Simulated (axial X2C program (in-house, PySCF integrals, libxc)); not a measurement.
## MoAt: from the spin-free to the two-component result

Computed with an axial X2C code built on PySCF integrals. Spin-free means the one-electron spin-free X2C Hamiltonian; two-component (2c) means X2C with spin–orbit coupling and atomic mean-field two-electron Coulomb and Gaunt terms, so the difference of the two also holds small scalar two-electron terms. Basis: At dyall-v2z [10s12p9d5f], Mo dyall-v2z [9s10p7d2f] (cores contracted in-house); Gaussian nuclei, density fitting, unrestricted open shells. Masses: At 209.987 u, Mo 97.905 u.

Spin-free state: M_S = 5/2, Λ = 0 (beyond evenly filled blocks: σα, π+α, π-α, δ+α, δ-α); fragments At + Mo.

```
level  Re (Å)  ωe (cm⁻¹)  De (eV)  μ (D)
 PBE0   2.741      182.3    2.524   4.46
B97-3   2.764      176.4    2.638   4.24
  PBE   2.732      183.7    2.636   3.43
```

Dipoles are positive if Mo is the positive end.

Two-component determinant lowest at the distance of the search:

Ω = 5/2 (⟨Sz⟩ = 2.52, ⟨Lz⟩ = -0.02 at PBE0); fragments At + Mo.

```tsv
level	Re (Å)	ωe (cm⁻¹)	De (eV)	μ (D)
PBE0	2.769	170.4	1.797	3.93
B97-3	2.791	165.1	1.970	3.60
PBE	2.763	170.3	1.936	2.91
```

**Question.** From the two tables, how do the constants change at the PBE0 level (2c against spin-free)?

**Answer.** At the PBE0 level Re goes up by 0.028 Å and ωe decreases by 11.9 cm⁻¹; De changes by -0.727 eV.

One determinant describes the state; a PBE0 search over occupations chose it and may have missed a lower one. Dissociation energies refer to the lowest single-determinant-based atoms at the same level and basis. Density functionals use the spin component along the axis (collinear). The functionals have no current-density term, which raises determinants with orbital currents, atoms included. With several unpaired electrons one determinant need not be a pure state. This is the top spin component of a Σ state; components of lower Ω are not single determinants and can lie lower.

Cost: 6 timed runs behind this (inputs of 2 atoms) took 6.7 to 30 s of wall time each (median 17 s), on one thread of Arm Neoverse N1. The hosts were shared, so the times are rough.
